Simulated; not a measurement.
All-electron atom: the bismuth ion Bi4+ in [Xe] 4f14 5d10 6s1.

All-electron calculation, scalar-relativistic Kohn-Sham, PBE, spin-polarised, spherical densities, finite nucleus; open shells are filled with parallel spins first (spin-orbit coupling, left out, can overturn this in heavy ions); Fermi nuclear charge, rms radius 5.5211 fm. Program: a radial shooting solver on a logarithmic mesh with Libxc functionals.

Energy parts (eV):
| part | energy |
|---|---|
| total | -585613.58 |
| kinetic | 663729.85 |
| electron-nucleus | -1460143.41 |
| Hartree | 221502.45 |
| exchange-correlation | -10702.48 |

Orbitals (lengths in bohr, moments of r in powers of bohr):
orbital	occ.	eigenvalue (eV)	<1/r>
1s up	1	-90658.91	103.2
1s down	1	-90658.87	103.2
2s up	1	-16324.36	24.25
2s down	1	-16324.35	24.25
2p up	3	-13976.24	21.22
2p down	3	-13976.23	21.22
3s up	1	-3971.974	8.988
3s down	1	-3971.952	8.988
3p up	3	-3300.707	8.110
3p down	3	-3300.686	8.110
3d up	5	-2624.907	7.603
3d down	5	-2624.888	7.603
4s up	1	-943.4233	3.877
4s down	1	-943.3892	3.877
4p up	3	-723.3607	3.480
4p down	3	-723.3218	3.480
4d up	5	-471.3386	3.131
4d down	5	-471.2933	3.131
5s up	1	-198.6946	1.645
5s down	1	-198.6062	1.645
4f up	7	-193.8486	2.746
4f down	7	-193.7987	2.746
5p up	3	-136.8607	1.411
5p down	3	-136.7205	1.412
5d up	5	-67.6504	1.081
5d down	5	-67.2443	1.087
6s up	1	-51.4075	0.6592
6s down	0	-50.3412	0.6598

The highest occupied level is 6s up at -51.408 eV. The spin density at the nucleus is 421.7 e/bohr^3 (1s 1.3, 2s 0.5, 3s 0.2, 4s -0.1, 5s -0.5, 6s 420.4). The density falls to 0.001 e/bohr^3 at r = 3.20 bohr. Spin moment in Bohr magnetons: 1. Summed over all electrons, <r^2> = 35.81 bohr^2, which gives a Langevin (diamagnetic) susceptibility term of -28.4 x 10^-6 cm^3/mol. The electron density at the nucleus is 3.213e+06 e/bohr^3 (large components only).

The calculation behind this needed 0.16 s of wall time on one thread (processor not recorded).
